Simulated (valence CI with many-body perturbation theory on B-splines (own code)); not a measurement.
Results of a calculation; reference values are marked as such.
Level structure of Ac⁵⁸⁺

Level of theory: configuration interaction combined with many-body perturbation theory (CI+MBPT): three valence electrons over a frozen Dirac-Fock core [Ar] 3d10, a basis of 11 s, 11 p, 10 d, 8 f, 5 g, 2 h functions for each j, with the one-electron correlation potential Σ1, the two-electron term Σ2, the three-electron term Σ3, Breit, model QED; selected CI, second order for the rest, scaled by the run's own slope (own B-spline code, finite nucleus).

The last digits are not significant, and no measured levels were compared; by estimate large intervals hold to a few tenths of a per cent, small ones and those within an open d or f shell to about a per cent.

Levels 46 to 90 of 171, with energies above the lowest level, (4s^2 4p1/2) J=1/2. "Leading %" is the weight of the configuration and term that name the level; weights of strongly mixed levels are sums over their largest components and can fall short. In the jj column 3d3/2^4 stands for four electrons in 3d with j = 3/2.

| No. | Configuration | Term | J | E (eV) | Leading % | Leading jj | g |
| --- | --- | --- | --- | --- | --- | --- | --- |
| 46 | 4s.4p.4d | 2F° | 7/2 | 927.7 | 62 | 4s 4p3/2 4d5/2 (95 %) | 1.227 |
| 47 | 4s.4p.4d | 2D° | 3/2 | 928.6 | 42 | 4s 4p3/2 4d5/2 (92 %) | 1.139 |
| 48 | 4s.4p.4d | 2F° | 7/2 | 938.3 | 65 | 4s 4p3/2 4d5/2 (98 %) | 1.220 |
| 49 | 4s.4p.4d | 2P° | 1/2 | 943.6 | 85 | 4s 4p3/2 4d5/2 (96 %) | 0.718 |
| 50 | 4s.4p.4d | 2P° | 3/2 | 948.7 | 75 | 4s 4p3/2 4d5/2 (99 %) | 1.306 |
| 51 | 4s.4p.4d | 2D° | 5/2 | 952.9 | 61 | 4s 4p3/2 4d5/2 (96 %) | 1.111 |
| 52 | 4p2.4d | 2F | 5/2 | 1000.5 | 50 | 4p1/2 4p3/2 4d3/2 (96 %) | 0.949 |
| 53 | 4p2.4d | 4F | 3/2 | 1003.4 | 41 | 4p1/2 4p3/2 4d3/2 (99 %) | 0.905 |
| 54 | 4p2.4d | 4D | 1/2 | 1003.9 | 81 | 4p1/2 4p3/2 4d3/2 (99 %) | 0.167 |
| 55 | 4p2.4d | 2G | 7/2 | 1009.9 | 51 | 4p1/2 4p3/2 4d3/2 (95 %) | 1.026 |
| 56 | 4p2.4d | 2D | 3/2 | 1025.3 | 41 | 4p1/2 4p3/2 4d3/2 (96 %) | 1.156 |
| 57 | 4p2.4d | 2D | 5/2 | 1027.3 | 35 | 4p1/2 4p3/2 4d3/2 (92 %) | 1.162 |
| 58 | 4p2.4d | 2P | 1/2 | 1027.8 | 36 | 4p1/2 4p3/2 4d3/2 (95 %) | 1.718 |
| 59 | 4p2.4f | 2F° | 5/2 | 1034.4 | 40 | 4p1/2^2 4f5/2 (99 %) | 0.846 |
| 60 | 4p2.4f | 2F° | 7/2 | 1053.0 | 36 | 4p1/2^2 4f7/2 (99 %) | 1.137 |
| 61 | 4p2.4d | 4D | 7/2 | 1057.4 | 48 | 4p1/2 4p3/2 4d5/2 (99 %) | 1.305 |
| 62 | 4p2.4d | 2G | 9/2 | 1061.7 | 62 | 4p1/2 4p3/2 4d5/2 (95 %) | 1.178 |
| 63 | 4p2.4d | 2P | 3/2 | 1065.6 | 49 | 4p1/2 4p3/2 4d5/2 (97 %) | 1.344 |
| 64 | 4p2.4d | 2D | 5/2 | 1067.2 | 39 | 4p1/2 4p3/2 4d5/2 (94 %) | 1.116 |
| 65 | 4s.4d2 | 4F | 3/2 | 1079.6 | 75 | 4s 4d3/2^2 (93 %) | 0.518 |
| 66 | 4p2.4d | 2F | 7/2 | 1079.8 | 60 | 4p1/2 4p3/2 4d5/2 (91 %) | 1.119 |
| 67 | 4p2.4d | 4P | 5/2 | 1080.2 | 39 | 4p1/2 4p3/2 4d5/2 (94 %) | 1.262 |
| 68 | 4p3 | 2P° | 3/2 | 1084.0 | 50 | 4p3/2^3 (98 %) | 1.303 |
| 69 | 4p2.4d | 2D | 3/2 | 1084.6 | 60 | 4p1/2 4p3/2 4d5/2 (92 %) | 0.907 |
| 70 | 4p2.4d | 2P | 1/2 | 1084.9 | 55 | 4p1/2 4p3/2 4d5/2 (95 %) | 1.196 |
| 71 | 4s.4d2 | 4F | 5/2 | 1087.8 | 46 | 4s 4d3/2^2 (90 %) | 1.061 |
| 72 | 4s.4d2 | 4P | 1/2 | 1096.2 | 57 | 4s 4d3/2^2 (93 %) | 2.235 |
| 73 | 4s.4d2 | 4F | 7/2 | 1128.2 | 59 | 4s 4d3/2 4d5/2 (70 %) | 1.160 |
| 74 | 4s.4d2 | 4F | 5/2 | 1131.2 | 34 | 4s 4d3/2 4d5/2 (74 %) | 1.159 |
| 75 | 4s.4d2 | 2G | 9/2 | 1132.7 | 42 | 4s 4d3/2 4d5/2 (56 %) | 1.156 |
| 76 | 4s.4d2 | 4P | 3/2 | 1135.7 | 72 | 4s 4d3/2 4d5/2 (90 %) | 1.435 |
| 77 | 4s.4d2 | 2G | 7/2 | 1140.1 | 42 | 4s 4d3/2 4d5/2 (70 %) | 1.002 |
| 78 | 4s.4p.4f | 4D | 3/2 | 1143.2 | 30 | 4s 4p3/2 4f5/2 (57 %) | 1.078 |
| 79 | 4s.4d2 | 4P | 5/2 | 1143.8 | 29 | 4s 4d3/2 4d5/2 (50 %) | 1.165 |
| 80 | 4s.4p.4f | 4F | 7/2 | 1145.4 | 34 | 4s 4p3/2 4f5/2 (68 %) | 1.114 |
| 81 | 4s.4p.4f | 4D | 1/2 | 1147.4 | 98 | 4s 4p3/2 4f5/2 (98 %) | 0.017 |
| 82 | 4s.4d2 | 2F | 5/2 | 1147.9 | 40 | 4s 4d3/2 4d5/2 (58 %) | 1.013 |
| 83 | 4s.4p.4f | 4D | 3/2 | 1150.7 | 38 | 4s 4d3/2 4d5/2 (52 %) | 1.048 |
| 84 | 4s.4p.4f | 4F | 9/2 | 1151.9 | 53 | 4s 4p3/2 4f7/2 (60 %) | 1.241 |
| 85 | 4s.4d2 | 2P | 1/2 | 1154.2 | 64 | 4s 4d3/2 4d5/2 (89 %) | 1.218 |
| 86 | 4s.4p.4f | 4G | 11/2 | 1156.4 | 100 | 4s 4p3/2 4f7/2 (100 %) | 1.266 |
| 87 | 4s.4p.4f | 2F | 7/2 | 1158.6 | 42 | 4s 4p3/2 4f7/2 (88 %) | 1.189 |
| 88 | 4s.4p.4f | 2F | 5/2 | 1160.7 | 54 | 4s 4p3/2 4f7/2 (50 %) | 0.987 |
| 89 | 4s.4p.4f | 2G | 9/2 | 1162.3 | 46 | 4s 4p3/2 4f5/2 (33 %) | 1.208 |
| 90 | 4s.4p.4f | 2F | 5/2 | 1168.5 | 47 | 4s 4p3/2 4f7/2 (47 %) | 1.031 |

Timing: a run of the calculation behind this took 1.7 min on one thread of Arm Neoverse V1. The host was shared with other jobs, which can slow a run.
